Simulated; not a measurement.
`BCBC` + `CN[SiH2]F` → `BN(C)[SiH2]F` + `CBC`  (ligand exchange at a B–C bond)

Calculated with an electronic-structure code (gas phase, PBE0-D4/def2-TZVP geometries, no zero-point term in ΔE). CBS: MP2 limit from def2 TZ/QZ plus the TZ coupled-cluster correction, frozen cores. Functionals use def2-TZVPP. B3LYP here is the variant with VWN-RPA as its local correlation; programs differ in this. One conformer a species, not always the lowest.

```
             level  ΔE (kJ/mol)  difference from CCSD(T)/CBS
            PBE-D4       -116.6                          3.0
         r2SCAN-D4       -118.0                          1.6
           PBE0-D4       -116.1                          3.5
          B3LYP-D4       -121.0                         -1.4
           ωB97X-V       -116.8                          2.8
           ωB97M-V       -118.6                          1.0
            B2PLYP       -121.0                         -1.4
               PBE       -115.3                          4.3
            r2SCAN       -117.7                          1.9
              PBE0       -115.0                          4.6
             B3LYP       -118.9                          0.7
     HF/def2-TZVPP       -116.9                          2.7
    MP2/def2-TZVPP       -122.3                         -2.7
SCS-MP2/def2-TZVPP       -122.0                         -2.4
   CCSD/def2-TZVPP       -120.2                         -0.6
CCSD(T)/def2-TZVPP       -121.7                         -2.1
     HF/def2-QZVPP       -116.5                          3.1
    MP2/def2-QZVPP       -121.0                         -1.4
SCS-MP2/def2-QZVPP       -120.7                         -1.1
      HF/CBS(def2)       -116.5                          3.1
     MP2/CBS(def2)       -120.2                         -0.6
    CCSD/CBS(def2)       -118.1                          1.5
       CCSD(T)/CBS       -119.6                            0
```

Largest T1 diagnostic among the species: 0.012.

In def2-TZVPP, CCSD(T) changes the Hartree–Fock value by −4.8 kJ/mol (the triples alone add −1.5 kJ/mol) and MP2 changes it by −5.4 kJ/mol.

CCSD(T)/CBS has its own doubt, a few kJ/mol and more with outer-core shells, so smaller differences from it don't rank the levels.

Wall times of runs on species here (10 to 12 atoms): PBE-D4/def2-TZVPP single point (4 runs), 2.5 to 3.9 s each on 2 to 4 threads; r2SCAN-D4/def2-TZVPP single point (4 runs), 4.1 to 7 s each on 2 to 4 threads; B97M-V/def2-TZVPP single point (3 runs), 8 to 14 s each on 2 threads; wB97M-V/def2-TZVPP single point (4 runs), 11 to 17 s each on 2 to 4 threads; PBE0-D4/def2-TZVP relaxation (4 runs), 31 to 87 s each on 2 to 4 threads; PBE0-D4/def2-TZVP vibrational analysis (3 runs), 88 s to 3.3 min each on 2 threads. They ran on AMD EPYC 7R13 or Arm Neoverse V1 (where recorded). Some hosts were shared, so the times are rough. The program was a development build.
